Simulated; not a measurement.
Reactions of ClFH₅NSi₂ (`F[SiH](Cl)N[SiH3]`).

Isolated molecules relaxed with PBE0-D4/def2-TZVP; ΔE leaves out vibrations. CCSD(T)/CBS is the MP2 limit (def2-TZVPP, def2-QZVPP) plus CCSD(T) − MP2 in def2-TZVPP, frozen cores. This one scheme is used for every species. DFT in def2-TZVPP. B3LYP here is the variant with VWN-RPA as its local correlation; programs differ in this. No spin–orbit coupling; open shells (•) take unrestricted orbitals. def2 core potentials past Kr. For Br, Ge, Sn, Ti outer-core shells are correlated without core-valence functions, which leaves a few kJ/mol of doubt a bond. Scalar relativity is left out up to krypton. Each species was taken in one conformer, which may not be the lowest.

```tsv
reaction	CCSD(T)/CBS(def2) (kJ/mol)
`F[SiH](Cl)N[SiH3]` + `[OH][Al]([Cl])[Br]` → `[SiH3][O][Al]([Cl])[Br]` + `N[SiH](F)Cl`	-54
`F[SiH](Cl)N[SiH3]` + CH₃OH → `CO[SiH](F)Cl` + `N[SiH3]`	-36
`F[SiH](Cl)N[SiH3]` + `C=CC` → `C=C[SiH](F)Cl` + `CN[SiH3]`	126
`F[SiH](Cl)N[SiH3]` → `[NH][SiH3]`• + `F[SiH]Cl`•	?
`F[SiH](Cl)N[SiH3]` + `NBO` → `OBN[SiH3]` + `N[SiH](F)Cl`	?
`F[SiH](Cl)N[SiH3]` + `[CH3][Sn]([F])([F])[SiH3]` → `C[SiH](F)N[SiH3]` + `[F][Sn]([F])([SiH3])[Cl]`	?
`F[SiH](Cl)N[SiH3]` + `CO[SiH3]` → `F[SiH2]Cl` + `CO[SiH2]N[SiH3]`	9
`F[SiH](Cl)N[SiH3]` + `[OH][Ge][OH]` → `[OH][Ge][O][SiH3]` + `N[SiH](F)Cl`	-53
`F[SiH](Cl)N[SiH3]` + `CC([SiH3])=S` → `CC(=S)[SiH](F)Cl` + `[SiH3]N[SiH3]`	19
`F[SiH](Cl)N[SiH3]` + `[Cl][Ti]([Cl])([Br])[Br]` → `F[SiH](Br)N[SiH3]` + `[Cl][Ti]([Cl])([Cl])[Br]`	10
```

(1) Fill in the missing values. (Best estimate.)

Largest T1 diagnostic: 0.023, for `[Cl][Ti]([Cl])([Cl])[Br]`.

Answers

(1) The program gave: `F[SiH](Cl)N[SiH3]` → `[NH][SiH3]`• + `F[SiH]Cl`•: +523.4 kJ/mol; `F[SiH](Cl)N[SiH3]` + `NBO` → `OBN[SiH3]` + `N[SiH](F)Cl`: +7.8 kJ/mol; `F[SiH](Cl)N[SiH3]` + `[CH3][Sn]([F])([F])[SiH3]` → `C[SiH](F)N[SiH3]` + `[F][Sn]([F])([SiH3])[Cl]`: +5.3 kJ/mol.

Wall-clock times of runs on species here (4 to 14 atoms): PBE0-D4/def2-TZVPP single point (28 runs), 0.6 to 14 s each; PBE0-D4/def2-TZVP vibrational analysis (24 runs), 15 s to 8 min each. They ran on 2 to 4 threads of various AMD EPYC, Arm Neoverse and Intel Xeon processors (where recorded). Some hosts were shared with other jobs. The program was a development build.
